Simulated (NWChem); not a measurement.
System: C3H3NOSi; SMILES N#CC1=C[SiH2]O1

```xyz
9

N     -0.0997    -3.0497     0.0000
C     -0.0291    -1.8782     0.0000
C      0.0912    -0.4480     0.0000
C      1.2071     0.3478     0.0000
Si    -0.0269     1.7387     0.0000
O     -1.0712     0.3081     0.0000
H      2.2617     0.0574     0.0000
H     -0.2195     2.5611     1.2366
H     -0.2195     2.5611    -1.2366
```
Atoms are numbered in this order, from 1.

Computed with NWChem. Pople sets run with spherical d functions. All runs use the structure optimised with PBE-D3(BJ)/def2-SVP. Atomic charges in e: unrestrained fits to the electrostatic potential beside Mulliken populations; buried atoms are poorly determined by the fit.

Q: Estimate the computed values for Hartree-Fock/6-31G*. Quantities: ESP N1; Mulliken N1; ESP C2; Mulliken C2; ESP C3; Mulliken C3; ESP C4; Mulliken C4; ESP Si5; Mulliken Si5; relative RMS misfit of the potential (%).

A: 
```yaml
ESP N1: -0.43
Mulliken N1: -0.38
ESP C2: 0.34
Mulliken C2: 0.23
ESP C3: 0.39
Mulliken C3: 0.49
ESP C4: -0.66
Mulliken C4: -0.54
ESP Si5: 0.93
Mulliken Si5: 1.00
relative RMS misfit of the potential (%): 21
```
